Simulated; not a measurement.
`B[NH][AlH][Cl]` + `F[CH2][InH][SiH3]` → `[BH2][InH][CH2]F` + `[SiH3][NH][AlH][Cl]`  (redistribution)

Computed with an electronic-structure code on PBE0-D4/def2-TZVP structures; ΔE is electronic, products minus reactants. CBS: MP2 limit from def2 TZ/QZ plus the TZ coupled-cluster correction, frozen cores. Functionals use def2-TZVPP. B3LYP here is the variant with VWN-RPA as its local correlation; programs differ in this. Elements past krypton have def2 core potentials. For In outer-core shells are correlated without core-valence functions, which leaves a few kJ/mol of doubt a bond. One conformer a species, not always the lowest. Close contacts that the SMILES don't draw, and that count in the energies: H···Al 1.99 Å in `B[NH][AlH][Cl]`.

`B[NH][AlH][Cl]`:

Cartesian coordinates in Å:
```
B -0.140 1.025 -0.580
N -0.381 0.599 0.702
Al 0.082 -1.099 0.274
Cl 2.044 -1.727 0.693
H 0.187 0.071 -1.330
H -0.182 2.105 -1.080
H -0.633 1.201 1.466
H -0.978 -2.175 -0.145
```

`F[CH2][InH][SiH3]`:

```xyz
10

F    -2.662    1.726    0.475
C    -1.574    1.284   -0.268
In   -0.338   -0.135    0.842
Si    1.753   -1.159   -0.271
H    -1.955    0.824   -1.187
H    -0.985    2.159   -0.562
H    -0.808   -0.540    2.454
H     1.570   -2.627   -0.451
H     2.961   -0.958    0.578
H     2.039   -0.574   -1.610
```

`[BH2][InH][CH2]F`:

```xyz
9

B     0.482   -2.135   -0.133
In    0.620   -0.011    0.533
C    -0.711    1.558   -0.213
F    -1.635    1.075   -1.137
H     1.093   -2.539   -1.079
H    -0.213   -2.929    0.433
H     1.762    0.616    1.679
H    -0.133    2.352   -0.697
H    -1.266    2.014    0.613
```

`[SiH3][NH][AlH][Cl]`:

Z-matrix (Å, degrees):
```
Si
N 1 1.731
H 1 1.489 2 111.4
H 1 1.489 2 111.5 3 119.8
H 1 1.482 2 107.9 3 -120.1
Al 2 1.771 1 132.0 3 120.2
H 2 1.013 1 113.8 3 -59.8
Cl 6 2.093 2 118.8 1 -0.0
H 6 1.570 2 120.8 1 -180.0
```

CCSD(T)/CBS gives +26.2 kcal/mol.

**Question.** Another level gave +29.3 kcal/mol. Which?
A. r2SCAN/def2-TZVPP
B. SCS-MP2/def2-TZVPP
C. B3LYP-D4/def2-TZVPP
D. HF/def2-TZVPP

**Answer.** A. r2SCAN 29.3, HF/def2-TZVPP 20.3, B3LYP-D4 26.5, SCS-MP2/def2-TZVPP 24.1 kcal/mol.

Largest T1 diagnostic among the species: 0.014.

From PBE to PBE0 (25 % exact exchange), in def2-TZVPP and without D4, ΔE moves by −1.2 kcal/mol. In def2-TZVPP, CCSD(T) changes the Hartree–Fock value by +5.7 kcal/mol (the triples alone add +1.2 kcal/mol) and MP2 changes it by +5.3 kcal/mol.

CCSD(T)/CBS has its own doubt, a few kJ/mol and more with outer-core shells, so smaller differences from it don't rank the levels.

Wall-clock times of runs on species here (8 to 10 atoms): PBE0-D4/def2-TZVPP single point (4 runs), 2.2 to 5.5 s each on 2 to 4 threads; B3LYP-D4/def2-TZVPP single point (4 runs), 3.1 to 8.5 s each on 2 to 4 threads; PBE0-D4/def2-TZVP relaxation (4 runs), 15 s to 1.7 min each on 2 to 4 threads, plus one NVIDIA H100 GPU for one of the runs; CCSD(T)/def2-TZVPP single point (4 runs), 8.5 s to 2.4 min each on 2 to 4 threads, plus one NVIDIA H100 GPU for one of the runs; PBE0-D4/def2-TZVP vibrational analysis (2 runs), 60 s to 3.2 min each on 2 threads. They ran on various AMD EPYC, Arm Neoverse and Intel Xeon processors. The hosts and some GPUs were shared, so the times are rough. The program was a development build.
